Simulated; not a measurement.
All-electron atom: neutral roentgenium in [Rn] 5f14 6d10 7s1 (a chosen configuration; the ground configuration is not known).

Calculated with a radial shooting solver on a logarithmic mesh with Libxc functionals: scalar-relativistic Kohn-Sham, PBEsol, spin-polarised, spherical densities, point nucleus; open shells are filled with parallel spins first (spin-orbit coupling, left out, can overturn this in heavy ions).

Energy parts (hartree):
total: -45913.6891
kinetic: 61385.0350
electron-nucleus: -123016.2375
Hartree: 16380.3548
exchange-correlation: -662.8414

Orbitals (lengths in bohr, moments of r in powers of bohr; <r^-3> diverges for s and p1/2):
| orbital | occ. | eigenvalue (hartree) | <r^-3> |
|---|---|---|---|
| 1s up | 1 | -6941.595 | - |
| 1s down | 1 | -6941.594 | - |
| 2s up | 1 | -1407.096 | - |
| 2s down | 1 | -1407.096 | - |
| 2p up | 3 | -1055.478 | 111500 |
| 2p down | 3 | -1055.477 | 111500 |
| 3s up | 1 | -375.6382 | - |
| 3s down | 1 | -375.6380 | - |
| 3p up | 3 | -281.9357 | 29230 |
| 3p down | 3 | -281.9354 | 29230 |
| 3d up | 5 | -225.6718 | 2590 |
| 3d down | 5 | -225.6715 | 2590 |
| 4s up | 1 | -106.4671 | - |
| 4s down | 1 | -106.4668 | - |
| 4p up | 3 | -76.23036 | 8448 |
| 4p down | 3 | -76.22995 | 8449 |
| 4d up | 5 | -54.82301 | 705.1 |
| 4d down | 5 | -54.82257 | 705.1 |
| 4f up | 7 | -34.78591 | 165.4 |
| 4f down | 7 | -34.78550 | 165.4 |
| 5s up | 1 | -27.17006 | - |
| 5s down | 1 | -27.16955 | - |
| 5p up | 3 | -17.15934 | 2397 |
| 5p down | 3 | -17.15870 | 2397 |
| 5d up | 5 | -9.40742 | 175.6 |
| 5d down | 5 | -9.40651 | 175.7 |
| 6s up | 1 | -4.68592 | - |
| 6s down | 1 | -4.68491 | - |
| 5f up | 7 | -2.31397 | 29.26 |
| 5f down | 7 | -2.31288 | 29.27 |
| 6p up | 3 | -2.06241 | 459.2 |
| 6p down | 3 | -2.05964 | 460.4 |
| 7s up | 1 | -0.32415 | - |
| 7s down | 0 | -0.30095 | - |
| 6d up | 5 | -0.24025 | 16.58 |
| 6d down | 5 | -0.22612 | 16.97 |

The highest occupied level is 6d down at -6.153 eV. The configuration is held as typed, so some empty levels lie below it. The density falls to 0.001 e/bohr^3 at r = 4.34 bohr. Spin moment in Bohr magnetons: 1. Summed over all electrons, <r^2> = 78.02 bohr^2, which gives a Langevin (diamagnetic) susceptibility term of -61.8 x 10^-6 cm^3/mol.

Run time: the run behind this needed 0.47 s on one thread (processor not recorded).
